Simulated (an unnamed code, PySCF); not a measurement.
Reaction R1 + 2 R2 → P1, each structure at its B3LYP-D3(BJ)/def2-TZVP stationary point, reached from a drawn start (curvature not checked).
R1, O2Re (SMILES [O]=[Re]=[O]) (charge 0, multiplicity 4):
```xyz
3

Re     0.003     0.004    -0.460
O      1.570    -0.006     0.239
O     -1.572     0.002     0.220
```
P1, H4O4Re (SMILES [OH][Re]([OH])([OH])[OH]) (charge 0, multiplicity 4):
```
atom    x (Å)    y (Å)    z (Å)
----  -------  -------  -------
Re     0.0079  -0.0060  -0.0769
O      1.0128   1.5199   0.5805
H      1.7312   1.3293   1.1946
O      1.0420  -1.4879  -0.6937
H      0.6243  -2.3517  -0.5577
O     -0.8769   1.3511  -1.0877
H     -0.4798   2.2315  -1.0092
O     -1.1226  -1.4288   0.6074
H     -1.9388  -1.1572   1.0426
```
R2, H2O (SMILES O) (charge 0, multiplicity 1):
| atom | x (Å) | y (Å) | z (Å) |
|---|---|---|---|
| O | 0.0000 | 0.0000 | 0.3896 |
| H | 0.0000 | 0.7650 | -0.1949 |
| H | 0.0000 | -0.7650 | -0.1949 |

```csv
level,reaction energy (kcal/mol),cost
HF/def2-SVP,-64.81,-
HF/def2-TZVPP,-55.37,-
HF/def2-QZVPP,-54.34,-
SVWN5/def2-TZVPP,-66.56,×0.6
PBE-D3(BJ)/def2-TZVPP,-47.28,×1
PBE-D4/def2-TZVPP,-47.49,×1
BLYP/def2-TZVPP,-39.77,×1
BLYP-D3(BJ)/def2-TZVPP,-45.33,×1
BLYP-D4/def2-TZVPP,-45.45,×1
revPBE/def2-TZVPP,-34.87,×1
revPBE-D4/def2-TZVPP,-41.95,×1
r2SCAN/def2-TZVPP,-50.94,×2
r2SCAN-D3(BJ)/def2-TZVPP,-51.67,×2
r2SCAN-D4/def2-TZVPP,-51.62,×2
B97M-V/def2-TZVPP,-54.08,×3
B3LYP/def2-TZVPP,-46.78,×2
B3LYP-D3(BJ)/def2-TZVPP,-51.42,×2
B3LYP-D4/def2-TZVPP,-51.07,×2
PBE0/def2-TZVPP,-50.66,×2
PBE0-D4/def2-TZVPP,-52.95,×2
BHLYP/def2-TZVPP,-57.64,×2
BHLYP-D3(BJ)/def2-TZVPP,-61.64,×2
BHLYP-D4/def2-TZVPP,-61.16,×2
M06-2X/def2-TZVPP,-55.63,-
CAM-B3LYP/def2-TZVPP,-55.14,×1
wB97X-V/def2-TZVPP,-56.80,×3
wB97M-V/def2-TZVPP,-55.74,×4
B2PLYP/def2-TZVPP,-39.50,×3
B2PLYP-D3(BJ)/def2-TZVPP,-41.87,×3
B2PLYP-D4/def2-TZVPP,-41.37,×3
MP2/def2-SVP,-50.15,-
MP2/def2-TZVPP,-39.08,-
MP2/def2-QZVPP,-39.00,×9
SCS-MP2/def2-SVP,-55.82,-
SCS-MP2/def2-TZVPP,-44.99,-
SCS-MP2/def2-QZVPP,-45.00,-
CCSD/def2-SVP,-47.56,-
CCSD/def2-TZVPP,-46.53,-
CCSD(T)/def2-SVP,-42.78,×10
CCSD(T)/def2-TZVPP,-41.98,×500*
```

P less R. No zero-point or thermal terms; singlets are restricted closed shells; open shells are unrestricted; no spin–orbit coupling. One arrangement of each flexible species, with no search for the lowest. The spin states of the d-block species are the ones drawn and need not be the lowest.

Correlated levels freeze the cores.

Doubts at one or more of the structures used: a spin-contaminated determinant (HF/def2-SVP, HF/def2-TZVPP, HF/def2-QZVPP, MP2/def2-SVP, MP2/def2-TZVPP, MP2/def2-QZVPP, SCS-MP2/def2-SVP, SCS-MP2/def2-TZVPP, SCS-MP2/def2-QZVPP, CCSD/def2-SVP, CCSD/def2-TZVPP, CCSD(T)/def2-SVP, CCSD(T)/def2-TZVPP); T1 above 0.05 (CCSD/def2-SVP, CCSD/def2-TZVPP, CCSD(T)/def2-SVP, CCSD(T)/def2-TZVPP); a doubt about the state reached (CCSD/def2-SVP, CCSD(T)/def2-SVP).

Programs: unnamed code (Gaussian basis) for Hartree–Fock, density functionals and correlated methods; PySCF for M06-2X and the D3/D4 terms. No computed number here is a measurement. Elements past Kr take the def2 small-core potentials, without spin–orbit coupling.

Costs are rough ratios of core time to PBE/def2-TZVPP (about 12 s over the structures, on one shared machine); a dash marks a level with no comparable run of its own. A star marks coupled-cluster runs past 200 virtual orbitals, where the program's memory plan changes under this machine's limit, so their costs aren't comparable with smaller runs.

The unnamed code is a program for electronic structure.
